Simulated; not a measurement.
Results of a calculation; reference values are marked as such.
The mendelevium ion Md36+, 65 electrons, occupied as [Kr] 4d10 4f14 5s2 5p3. Code: a radial shooting solver on a logarithmic mesh with Libxc functionals. Model: Dirac Kohn-Sham, exchange-only PBE, spin-unpolarised, spherical densities, finite nucleus; open shells fill j = l - 1/2 first; Fermi nuclear charge, rms radius 5.89 fm (estimated from 0.836 A^(1/3) + 0.57 fm).

Normalised radial functions P(r) = r R(r) (large component), r in bohr:

```
   r/bohr * 5d3/2 (the largest magnitude, 1.57, reaches the edge; | marks zero)
 0.001611                             *
 0.002384                             *
 0.003528                             *
 0.005263                             *
 0.007788                             *
  0.01153                             |*
  0.01706                             | *
  0.02525                             |  *
  0.03736                             |      *
  0.05529                             |          *
  0.08183                             |           *
   0.1211                             |   *
   0.1792                 *           |
   0.2674               *             |
   0.3957                             |        *
   0.5856                             |                          *
   0.8667                             |              *
    1.283                             | *
    1.898                             *
```

5d3/2 (empty): eigenvalue -1128.8 eV, 2 radial nodes at r = 0.133, 0.349 bohr, <r> = 0.596 bohr, 90 % of the charge inside 0.843 bohr.

Time and hardware: the calculation behind this took 0.18 s of wall time on one thread (processor not recorded).
